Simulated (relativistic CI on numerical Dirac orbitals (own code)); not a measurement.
**One change at a time: Sg5+**

Base calculation: Dirac-Coulomb-Breit CI, KLI orbitals optimised for each configuration, QED by a radiative potential, valence Slater integrals scaled by 0.85, P86 correlation energy added to each configuration.

Configuration list (outside the closed core [Xe] 4f14 5d10 6s2): 5f14.6p6.6d, 5f14.6p6.7s, 5f14.6p6.7p, 5f14.6p6.6f, 5f14.6p6.6g, 5f14.6p6.8s, 5f14.6p6.7d, 5f14.6p5.6d2, 5f14.6p6.8p, 5f13.6p6.6d2, 5f13.6p6.6d.7s, 5f14.6p6.7f, 5f14.6p6.8d. Double excitations out of closed p, d and f shells are left out; levels of such configurations are missing from the list, as are those of other unlisted configurations, and high levels can miss mixing partners.

Variants: (1) Slater integrals left unscaled; (2) self-excluded LDA correlation estimate; (3) Breit term removed. Shifts of the energy above 5f14.6p6.6d 2D_3/2, in cm⁻¹, for the lowest level and the first level of each name with at least 55 % of one term (blank where a level changes its place among those of its configuration and J or its character, or is not in the variant):

| Level | Base | Δ(1) | Δ(2) | Δ(3) |
| --- | --- | --- | --- | --- |
| 5f14.6p6.6d 2D_3/2 | 0.0 | 0.0 | 0.0 | 0.0 |
| 5f14.6p6.6d 2D_5/2 | 14699.8 | 0.0 | -0.1 | +343.1 |
| 5f14.6p6.7s 2S_1/2 | 39366.3 | 0.0 | -329.2 | -79.1 |
| 5f14.6p6.7p 2P°_1/2 | 106389.7 | -838.1 | +902.9 | -396.8 |
| 5f14.6p6.7p 2P°_3/2 | 148180.0 | -285.8 | +909.9 | +82.4 |
| 5f14.6p6.6f 2F°_5/2 | 229707.1 | -1200.5 | +1096.7 | +324.0 |
| 5f14.6p6.6f 2F°_7/2 | 231024.6 | -1110.4 | +1096.6 | +351.1 |
| 5f14.6p6.7d 2D_3/2 | 232990.8 | 0.0 | +3982.9 | +219.3 |
| 5f14.6p6.8s 2S_1/2 | 236044.6 | 0.0 | +4060.3 | +138.4 |
| 5f14.6p6.7d 2D_5/2 | 238333.6 | 0.0 | +3983.0 | +292.9 |
| 5f13.6p6.6d2 4F°_9/2 | 249596.3 | -2588.7 | -98.7 | -1649.5 |
| 5f13.6p6.6d2 4I°_13/2 | 252855.3 | -1739.6 | -93.5 | -1662.0 |
| 5f13.6p6.6d2 4H°_13/2 | 263638.3 | -816.5 | -94.1 | -1539.8 |
| 5f14.6p6.8p 2P°_1/2 | 264447.3 | -815.0 | +2617.2 | -266.8 |

At this charge configurations can still be misplaced by up to about 7 % of their energy. Levels and lines within the n = 5 or 6 shells can be off by up to 10 % or somewhat more, and those that change n by about 2 %, since core polarisation is missing. Levels that differ in their count of f electrons can be misplaced by several ten thousand cm⁻¹, since the correlation energy of f electrons is missing or only estimated; rates across such gaps can be off by orders of magnitude.

Ionisation energy from the two ground configurations alone: base 59.26 eV; self-excluded LDA correlation estimate 59.63 eV; Breit term removed 59.3 eV. The NIST ASD value (semi-empirical) is 59.3 eV.

LS names give the leading component of a level, which can be under half, so a name can repeat, a term be missing and a line seem to break the LS rules.

Run times: 4 timed runs behind this took 2.6 to 2.8 s of wall time each, on one thread of Arm Neoverse N1. The hosts were shared, so the times are rough.
